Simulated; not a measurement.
The numbers below are computed, except where a source is named.
Question: These are the eigenvalues of the occupied orbitals of an atom or ion with whole-number occupations (hartree). Code: a radial shooting solver on a logarithmic mesh with Libxc functionals. Model: Dirac Kohn-Sham, revPBE, spin-unpolarised, spherical densities, finite nucleus; Fermi nuclear charge, rms radius of each element as measured or else 0.836 A^(1/3) + 0.57 fm.

| orbital | eigenvalue |
|---|---|
| 1s1/2 | -3615.736 |
| 2s1/2 | -658.7784 |
| 2p1/2 | -634.1979 |
| 2p3/2 | -533.1255 |
| 3s1/2 | -162.4156 |
| 3p1/2 | -151.1878 |
| 3p3/2 | -128.3278 |
| 3d3/2 | -109.9847 |
| 3d5/2 | -105.1980 |
| 4s1/2 | -39.59386 |
| 4p1/2 | -34.62990 |
| 4p3/2 | -28.88435 |
| 4d3/2 | -20.82300 |
| 4d5/2 | -19.75228 |
| 4f5/2 | -9.23095 |
| 4f7/2 | -8.97213 |
| 5s1/2 | -8.52310 |
| 5p1/2 | -6.72282 |
| 5p3/2 | -5.52170 |
| 5d3/2 | -2.93169 |
| 5d5/2 | -2.76768 |
| 6s1/2 | -1.86315 |
| 6p1/2 | -1.39773 |
| 6p3/2 | -1.22007 |

Which element is it, and in what charge state? The configuration may be excited. Open shells, if any, are shared by 2j + 1.

Answer: Z = 86, radon, charge +3: Rn3+ in [Hg] 6p3. The list shows which subshells hold electrons but not how many an open one holds; the 1s level, -3615.7 hartree, gives Z - s = 85.0 by -(Z - s)^2/2, which with screening and relativity narrows Z to a few neighbours, and the depths of the outer levels then fix element, charge and occupations together.

Time and hardware: the calculation behind this took 0.19 s on one thread (processor not recorded).
